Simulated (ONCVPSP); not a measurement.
Transferability test, ONCV potential for Th

* Element: thorium
* Generator: ONCVPSP 4.0.1
* Type: optimised norm-conserving Vanderbilt (ONCV)
* Functional: PBEsol
* Relativity: fully relativistic
* Frozen core: [Xe] 4f14 5d10
* Valence charge: 12
* Reference configuration: 6s2 6p6 6d2 7s0.5 (charge +1.5)
* Partial waves: 6s+7s: rc 2.80 bohr, ncon 4, nbas 8, qcut 5.6 1/bohr, 2 projectors; 6p: rc 2.55 bohr, ncon 3, nbas 7, qcut 4.4 1/bohr, 2 projectors, debl 0.5 Ha; 6d: rc 2.75 bohr, ncon 5, nbas 8, qcut 3.4 1/bohr, 2 projectors, debl 0.4 Ha; f scattering state at 0.06 Ha: rc 2.15 bohr, ncon 4, nbas 9, qcut 5.9 1/bohr, 1 projector
* Local potential: polynomial inside 1.75 bohr (lpopt 5, dvloc0 1 Ha)
* Core correction: Teter function, fcfact 4.75, rcfact 1.2

Open shells are filled in proportion to 2j + 1.

In the p channel the program set the typed energies aside and used -1.125, 0.250 Ha (j = l + 1/2; the other j can differ). In the d channel the program set the typed energies aside and used -0.421, 0.250 Ha (j = l + 1/2; the other j can differ). In the f channel the program set the typed energies aside and used -0.467 Ha (j = l + 1/2; the other j can differ).

Energies are relative to the spin-unpolarised reference configuration 6s2 6p6 6d2 7s0.5; without spin polarisation the order of configurations can differ from experiment.

| valence configuration | charge | ΔE all-electron (eV) | error AE − PS (meV) |
| --- | --- | --- | --- |
| 6s2 6p6 6d2 7s2 | 0 | -12.351 | -4.1 |
| 6s2 6p6 6d2 7s0 | +2 | 6.780 | -0.8 |
| 6s2 6p6 6d0 7s0 | +4 | 52.593 | +8.3 |

Problem. What are ΔE and the potential's error for 6s2 6p6 6d2 7s1?

Solution. ΔE = -5.418 eV all-electron; the error (AE − PS) is -0.6 meV.

Levels in the configuration 6s2 6p6 6d2 7s0:

```csv
level,all-electron (eV),pseudo (eV)
6s j=1/2,-58.588,-58.609
6p j=3/2,-34.108,-34.110
6p j=1/2,-42.052,-42.062
6d j=5/2,-14.595,-14.593
6d j=3/2,-15.275,-15.273
```

Note: no bound ghost flagged; GHOST(+) flagged for s at 34.9 eV.

Timing: the ONCVPSP run behind this needed 13 s of wall time on one thread (processor not recorded).
